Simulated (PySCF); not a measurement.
Family: icosahedral heteroboranes. All species are isolated molecules in the gas phase. Each species was relaxed from one start; no search for lower structures was made at this level. In the def2 sets, heavy atoms carry core potentials.

The dipole moment from two functionals at the same geometries (PBE0-D3(BJ)/def2-SVP), both in PySCF: PBE-D3(BJ)/def2-SVPD and B3LYP-D3(BJ)/def2-SVPD. B3LYP has the VWN-RPA correlation part, as in Gaussian. 

| species | B3LYP-D3(BJ)/def2-SVPD (D) |
|---|---|
| NB11H12 | 4.45 |
| SB11H11 | 3.34 |
| SeB11H11 | 4.16 |
| TeB11H11 | 5.60 |
| para-Si2B10H12 | 0.00 |
| ortho-As2B10H10 | 3.93 |

Problem. What does PBE-D3(BJ)/def2-SVPD give for each?

Solution. 
- NB11H12: 4.37
- SB11H11: 3.23
- SeB11H11: 4.07
- TeB11H11: 5.50
- para-Si2B10H12: 0.00
- ortho-As2B10H10: 3.83
Over these rows, drawn at random from the members with no instability flagged (it was tested for open shells, ions and some series alone), PBE minus B3LYP-D3(BJ): mean -0.08 D, from -0.11 D to 0.00 D.
